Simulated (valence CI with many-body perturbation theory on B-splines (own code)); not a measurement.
# Run record, Mc100+

Calculated by valence CI with perturbative core correlation (CI+MBPT): five valence electrons over a frozen Dirac-Fock core [Ne], a basis of 6 s, 6 p, 5 d, 3 f, 1 g functions for each j, with the one-electron correlation potential Σ1 (screened to all orders), the two-electron term Σ2, the three-electron term Σ3, Breit, model QED; selected single and double excitations, second order for the rest, scaled by the run's own slope (own B-spline code, finite nucleus).

Command, and the settings that its task file holds:

```sh
python run_cv.py task.json out
```

```
atom Mc  Z=115  mass_number=290  rms_radius_fm=6.1036
core [Ne]
valence 3s2 3p3
avg = 1
basis = S
breit = 1
cap = 10000
capref = 1200
cscale = 1
de = 0.0
dress = 0
eps = 2e-08
extrap = 1
h = 0.27
hh = 1
l2 = 3
lcore = 6
maxit = 60
n2 = 5
natural = 1
nlev = 21
nno = [3, 3, 3, 2, 1]
nroot = 26
nsp = [3, 3, 2, 1, 0]
pt2 = 1
qed = 1
rpa = 1
s1 = 1
s2 = 3
s3 = 1
screen = 1
tol = 2e-05
whole = 1
```

It took 16 s on 1 thread of Arm Neoverse V1, on a shared host.

Log. The first blocks belong to the next ion, which gives the ionisation energy. Fields: 2J, parity (1 odd), roots, reference size, generating configurations, candidates as configurations/state functions, variational space P, stored matrix elements, Davidson steps; e2 is the range of second-order energies in hartree. The first line gives the box (bohr), its intervals, the orbitals and the steps of their self-consistent field. Window is the range of levels sought, series limit the energy at which the first omitted orbital would enter, core excitation an estimate of the first excitation out of the core, left out the lowest levels not solved, and shifts from estimates the range by which levels moved from their first estimate, all in cm⁻¹.

```
rmax 0.8 intervals 52 orbitals 36 references ['3s2 3p3', '3s2 3p2 3d', '3s 3p4', '3s2 3p 3d2', '3s 3p3 3d'] scf 2 t 0.7
2J=0 par=0 roots 2 ref 27 generators 5 cand 2157/3267 P 719/999 nnz 0 it 0
2J=0 par=0 roots 2 ref 27 generators 7 cand 2461/4107 P 1346/2021 nnz 0 it 5
   second order: generators 8 cand 1834/3085 e2 -0.00001 -0.00000
reference levels 428, estimated 72, window 34336351 1/cm; series limit 90756822, core excitation 153411592
2J=3 par=1 roots 6 ref 42 generators 7 cand 5607/46558 P 945/3556 nnz 1.3e+06 it 4
2J=3 par=1 roots 6 ref 42 generators 10 cand 6197/52310 P 2029/10000 nnz 8.5e+06 it 5
   second order: generators 20 cand 6714/69093 e2 -0.00586 -0.00063
2J=3 par=0 roots 5 ref 69 generators 4 cand 3809/29364 P 935/3582 nnz 1.3e+06 it 4
2J=3 par=0 roots 5 ref 69 generators 7 cand 5158/48751 P 1995/10000 nnz 8.8e+06 it 5
   second order: generators 16 cand 6880/66421 e2 -0.00372 -0.00070
2J=5 par=0 roots 5 ref 71 generators 5 cand 4643/38756 P 894/3591 nnz 1.4e+06 it 4
2J=5 par=0 roots 5 ref 71 generators 7 cand 5452/54176 P 1889/9998 nnz 8.9e+06 it 5
   second order: generators 15 cand 6368/78177 e2 -0.00438 -0.00138
2J=5 par=1 roots 5 ref 36 generators 6 cand 5689/55215 P 825/3512 nnz 1.3e+06 it 5
2J=5 par=1 roots 5 ref 36 generators 8 cand 6064/61610 P 1832/9994 nnz 8.8e+06 it 5
   second order: generators 16 cand 7169/87150 e2 -0.00626 -0.00229
2J=1 par=1 roots 5 ref 28 generators 6 cand 5070/25848 P 1175/3532 nnz 1.1e+06 it 5
2J=1 par=1 roots 5 ref 28 generators 7 cand 5073/26576 P 2642/9996 nnz 7.6e+06 it 6
   second order: generators 17 cand 5402/32863 e2 -0.00145 -0.00030
2J=1 par=0 roots 4 ref 45 generators 4 cand 3905/18259 P 1225/3540 nnz 1.1e+06 it 5
2J=1 par=0 roots 4 ref 45 generators 8 cand 5393/31165 P 2635/9991 nnz 8.2e+06 it 5
   second order: generators 13 cand 5318/33466 e2 -0.00038 -0.00016
2J=7 par=0 roots 2 ref 51 generators 2 cand 2616/27613 P 795/3551 nnz 1.5e+06 it 4
2J=7 par=0 roots 2 ref 51 generators 4 cand 3804/48550 P 1615/9992 nnz 1e+07 it 5
   second order: generators 6 cand 4534/60048 e2 -0.00155 -0.00110
2J=7 par=1 roots 2 ref 25 generators 4 cand 4197/45407 P 806/3527 nnz 1.4e+06 it 4
2J=7 par=1 roots 2 ref 25 generators 5 cand 4806/50671 P 1570/9983 nnz 1.1e+07 it 5
   second order: generators 9 cand 5909/73651 e2 -0.00197 -0.00117
2J=9 par=0 roots 1 ref 31 generators 1 cand 1410/13596 P 867/3520 nnz 1.5e+06 it 4
2J=9 par=0 roots 1 ref 31 generators 2 cand 2329/23641 P 1646/9986 nnz 1.4e+07 it 5
   second order: generators 4 cand 3129/42610 e2 -0.00005 -0.00005
left out: unestimated 50834563, estimated 36519234, shifts from estimates -95 to 86
operators 0.5
```

The Davidson iterations converged. The settings are bad on purpose, so the numbers may not be properties of the ion.

No measured spectrum was set against this ion. As an estimate, large intervals hold to a few tenths of a per cent, small ones and those within an open d or f shell to about a per cent. Among the levels kept, up to 560 cm⁻¹ of a level comes from second order outside the variational space, and about a tenth of that is noise between levels of different J, which matters for small intervals. The start configuration was taken from a lighter ion of the sequence.

```yaml
Valence_energy: -3776.396 hartree
Ionisation_energy: 17140 eV
Reference_configurations_for_the_orbitals: 3s2 3p3, 3s2 3p2 3d, 3s 3p4, 3s2 3p 3d2, 3s 3p3 3d
Radial_orbitals: 36
Box_radius: 0.8345 bohr
Largest_variational_space: 10000
Lowest_levels: (3s^2 3p1/2^2 3p3/2) J=3/2 0.0, (3s^2 3p1/2^2 3d3/2) J=3/2 409.6, (3s^2 3p1/2^2 3d5/2) J=5/2 1047.2, (3s^2 3p1/2 3p3/2^2) J=3/2 3460.4, (3s^2 3p1/2 3p3/2^2) J=5/2 3476.2, (3s^2 3p1/2 3p3/2^2) J=1/2 3505.5, (3s 3p1/2^2 3p3/2^2) J=5/2 3802.9, (3s^2 3p1/2 3p3/2 3d3/2) J=3/2 [a] 3842.1, (3s 3p1/2^2 3p3/2^2) J=1/2 3854.6, (3s^2 3p1/2 3p3/2 3d3/2) J=5/2 [a] 3858.4, (3s^2 3p1/2 3p3/2 3d3/2) J=1/2 [a] 3868.4, (3s^2 3p1/2 3p3/2 3d3/2) J=3/2 [b] 3869.4, (3s^2 3p1/2 3p3/2 3d3/2) J=7/2 3876.6, (3s^2 3p1/2 3p3/2 3d3/2) J=5/2 [b] 3940.0 eV
```

Levels are named by their leading jj configuration (3d3/2^4 stands for four electrons in 3d with j = 3/2), which in mixed levels can hold well under half, so a name can repeat and another be missing. Letters in brackets count levels of one name in rising energy.
